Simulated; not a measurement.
All-electron atom: Rn+ in [Xe] 4f13 5d10 6s2 6p6 (not the ground configuration).

Method: scalar-relativistic Kohn-Sham, PBE, spin-polarised, spherical densities, finite nucleus; open shells are filled with parallel spins first (spin-orbit coupling, left out, can overturn this in heavy ions); Fermi nuclear charge, rms radius 5.6915 fm; computed with a radial shooting solver on a logarithmic mesh with Libxc functionals.

Energy parts (eV):
part                       energy
total                  -640524.88
kinetic                 734009.21
electron-nucleus      -1604292.71
Hartree                 241126.34
exchange-correlation    -11367.72

Orbitals (lengths in bohr, moments of r in powers of bohr; r(90%) holds 90 % of the orbital's charge):
| orbital | occ. | eigenvalue (eV) | r(90%) |
|---|---|---|---|
| 1s up | 1 | -98585.41 | 0.0277 |
| 1s down | 1 | -98585.41 | 0.0277 |
| 2s up | 1 | -17983.31 | 0.0985 |
| 2s down | 1 | -17983.28 | 0.0985 |
| 2p up | 3 | -15261.08 | 0.0948 |
| 2p down | 3 | -15261.04 | 0.0948 |
| 3s up | 1 | -4440.135 | 0.239 |
| 3s down | 1 | -4439.157 | 0.239 |
| 3p up | 3 | -3669.955 | 0.248 |
| 3p down | 3 | -3668.941 | 0.248 |
| 3d up | 5 | -2930.067 | 0.233 |
| 3d down | 5 | -2929.287 | 0.233 |
| 4s up | 1 | -1083.580 | 0.509 |
| 4s down | 1 | -1082.054 | 0.509 |
| 4p up | 3 | -830.3092 | 0.550 |
| 4p down | 3 | -828.8655 | 0.550 |
| 4d up | 5 | -551.9479 | 0.587 |
| 4d down | 5 | -550.5421 | 0.588 |
| 4f up | 7 | -249.4750 | 0.627 |
| 4f down | 6 | -247.9753 | 0.628 |
| 5s up | 1 | -222.6203 | 1.07 |
| 5s down | 1 | -222.1743 | 1.08 |
| 5p up | 3 | -147.1252 | 1.22 |
| 5p down | 3 | -146.8167 | 1.22 |
| 5d up | 5 | -62.9792 | 1.53 |
| 5d down | 5 | -62.7961 | 1.53 |
| 6s up | 1 | -33.2390 | 2.55 |
| 6s down | 1 | -33.1749 | 2.55 |
| 6p up | 3 | -17.3562 | 3.28 |
| 6p down | 3 | -17.3225 | 3.29 |

The highest occupied level is 6p down at -17.322 eV. Spin moment in Bohr magnetons: 1. The density falls to 0.001 e/bohr^3 at r = 4.22 bohr. The spin density at the nucleus is 1.78 e/bohr^3 (1s 0.01, 2s -1.83, 3s -17.83, 4s 8.96, 5s 10.86, 6s 1.61). The electron density at the nucleus is 4.094e+06 e/bohr^3 (large components only).

Run time: the calculation behind this took 0.29 s (wall time) on one thread (processor not recorded).
